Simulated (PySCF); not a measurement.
# ThP: energy against distance

Set-up: PySCF, spin-free X2C with a Gaussian nucleus, basis sets Th ANO-RCC-VDZP, P ANO-RCC-VDZP. Energies in eV from Th (6d2 7s2) + P in their ground configurations at the same level. State: doublet, about 0.2 electrons in the 5f shell (Mulliken).

All columns are PBE. A positive dipole means Th(−)P(+).

| R (Å) | E (eV) | μ (D) | Mulliken charge on Th (basis-dependent) | HOMO (eV) | LUMO (eV) | Mayer bond order | ⟨S²⟩ |
| --- | --- | --- | --- | --- | --- | --- | --- |
| 2.061 | -2.596 | -3.88 | -0.01 | -4.14 | -3.36 | 3.46 | 0.75 |
| 2.156 | -3.687 | -4.39 | 0.05 | -4.22 | -3.44 | 3.38 | 0.75 |
| 2.252 | -4.314 | -4.82 | 0.09 | -4.27 | -3.50 | 3.31 | 0.75 |
| 2.324 | -4.558 | -5.09 | 0.13 | -4.30 | -3.55 | 3.27 | 0.75 |
| 2.396 | -4.655 | -5.33 | 0.16 | -4.33 | -3.58 | 3.23 | 0.76 |
| 2.468 | -4.637 | -5.53 | 0.18 | -4.35 | -3.62 | 3.19 | 0.76 |
| 2.564 | -4.482 | -5.77 | 0.21 | -4.38 | -3.65 | 3.15 | 0.76 |
| 2.683 | -4.143 | -6.00 | 0.25 | -4.39 | -3.71 | 3.10 | 0.77 |
| 2.827 | -3.617 | -6.21 | 0.28 | -4.29 | -3.82 | 3.02 | 0.81 |
| 3.019 | -2.872 | -6.25 | 0.32 | -4.12 | -3.92 | 2.61 | 1.27 |

A fit through these points gives, at Re = 2.419 Å, μ = -5.40 D and dμ/dR = -2.94 D/Å; the reduced mass is 27.33 u.

Task: How strong is the fundamental in the double-harmonic approximation, I = 42.26·(dμ/dR)²/μred km/mol?

Result: I = 42.26·(-2.94)²/27.33 = 13.4 km/mol at PBE.

⟨S²⟩ of the unrestricted solution departs from its pure value on part of the curve, where spin states mix. These are scalar-relativistic numbers at best; spin–orbit coupling would shift them, the dissociation energy most. With d or f electrons several states lie close, and the lowest PBE0 determinant need not be the measured ground state.
